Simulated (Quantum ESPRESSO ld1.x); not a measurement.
Th6+, configuration [Hg] 6p4 (the NIST ground configuration).

All-electron calculation, scalar-relativistic Kohn-Sham, LDA (Slater exchange, Perdew-Zunger correlation), spin-polarised, spherical densities, point nucleus; open shells are filled with parallel spins first. Program: ld1.x of Quantum ESPRESSO 7.5.

Energy parts (Ry):
total: -52853.838
kinetic: 61666.905
electron-nucleus: -132993.190
Hartree: 19348.723
exchange-correlation: -876.275

Orbitals (lengths in bohr, moments of r in powers of bohr; <r^-3> diverges for s and p1/2; r(max) is where P^2 peaks; r(90%) holds 90 % of the orbital's charge):
| orbital | occ. | eigenvalue (Ry) | <r^-3> | r(max) | r(90%) | <r^2> |
|---|---|---|---|---|---|---|
| 1s up | 1 | -8088.19 | - | 0.008444 | 0.0260 | 0.0002782 |
| 1s down | 1 | -8088.18 | - | 0.008444 | 0.0260 | 0.0002782 |
| 2s up | 1 | -1503.73 | - | 0.04994 | 0.0924 | 0.004171 |
| 2s down | 1 | -1503.72 | - | 0.04994 | 0.0924 | 0.004171 |
| 2p up | 3 | -1259.02 | 43280 | 0.04244 | 0.0897 | 0.003691 |
| 2p down | 3 | -1259.02 | 43280 | 0.04244 | 0.0897 | 0.003691 |
| 3s up | 1 | -380.351 | - | 0.1412 | 0.224 | 0.02673 |
| 3s down | 1 | -380.346 | - | 0.1412 | 0.224 | 0.02673 |
| 3p up | 3 | -312.073 | 10410 | 0.1435 | 0.234 | 0.02845 |
| 3p down | 3 | -312.068 | 10410 | 0.1435 | 0.234 | 0.02845 |
| 3d up | 5 | -250.907 | 1179 | 0.1171 | 0.220 | 0.02365 |
| 3d down | 5 | -250.902 | 1179 | 0.1171 | 0.220 | 0.02365 |
| 4s up | 1 | -99.0436 | - | 0.3149 | 0.475 | 0.1242 |
| 4s down | 1 | -99.0365 | - | 0.3149 | 0.475 | 0.1242 |
| 4p up | 3 | -76.7246 | 2705 | 0.3357 | 0.515 | 0.1444 |
| 4p down | 3 | -76.7169 | 2705 | 0.3357 | 0.515 | 0.1444 |
| 4d up | 5 | -53.6264 | 277.8 | 0.3391 | 0.549 | 0.1582 |
| 4d down | 5 | -53.6182 | 277.8 | 0.3391 | 0.549 | 0.1582 |
| 4f up | 7 | -28.8795 | 61.23 | 0.2958 | 0.576 | 0.1609 |
| 4f down | 7 | -28.8709 | 61.24 | 0.2958 | 0.576 | 0.1608 |
| 5s up | 1 | -25.4300 | - | 0.6587 | 0.983 | 0.5414 |
| 5s down | 1 | -25.4121 | - | 0.6587 | 0.983 | 0.5412 |
| 5p up | 3 | -18.5927 | 625.8 | 0.7317 | 1.12 | 0.6884 |
| 5p down | 3 | -18.5727 | 626.3 | 0.7317 | 1.11 | 0.6874 |
| 5d up | 5 | -11.2457 | 51.81 | 0.8329 | 1.34 | 0.9675 |
| 5d down | 5 | -11.2144 | 52.07 | 0.8324 | 1.34 | 0.9620 |
| 6s up | 1 | -7.76427 | - | 1.389 | 2.07 | 2.425 |
| 6s down | 1 | -7.66191 | - | 1.385 | 2.07 | 2.415 |
| 6p up | 3 | -5.92366 | 128.3 | 1.615 | 2.43 | 3.304 |
| 6p down | 1 | -5.81157 | 128.6 | 1.612 | 2.43 | 3.316 |

The highest occupied level is 6p down at -79.070 eV. Spin moment in Bohr magnetons: 2. For comparison, the ionisation energy in NIST's Atomic Spectra Database is 82 eV (theoretical). In exact Kohn-Sham theory the highest level is minus the ionisation energy, but local and semilocal functionals leave it too shallow, through self-interaction and a potential that decays too fast; potentials with the right tail come closer. Summed over all electrons, <r^2> = 38.37 bohr^2, which gives a Langevin (diamagnetic) susceptibility term of -30.4 x 10^-6 cm^3/mol.

Beside tabulated values, note that scalar-relativistic runs lack spin-orbit coupling.

The calculation behind this took 1.6 s on one thread (processor not recorded).
